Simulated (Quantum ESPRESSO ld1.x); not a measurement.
The protactinium ion Pa3+, 88 electrons, occupied as [Rn] 6f2 (not the ground configuration). Method: scalar-relativistic Kohn-Sham, LDA (Slater exchange, Hedin-Lundqvist correlation), spin-unpolarised, spherical densities, point nucleus; computed with ld1.x of Quantum ESPRESSO 7.5.

X-ray form factor f0, the Fourier transform of the density (f0(0) = 88):

| sin(theta)/lambda (1/angstrom) | f0 (electrons) |
|---|---|
| 0.05 | 86.583 |
| 0.1 | 83.326 |
| 0.15 | 79.567 |
| 0.2 | 75.661 |
| 0.25 | 71.668 |
| 0.3 | 67.760 |
| 0.4 | 60.738 |
| 0.5 | 54.841 |
| 0.6 | 49.749 |
| 0.8 | 41.314 |
| 1 | 34.850 |
| 1.25 | 28.673 |
| 1.5 | 23.820 |
| 2 | 17.331 |

The calculation behind this took 0.83 s (wall time) on one thread (processor not recorded).
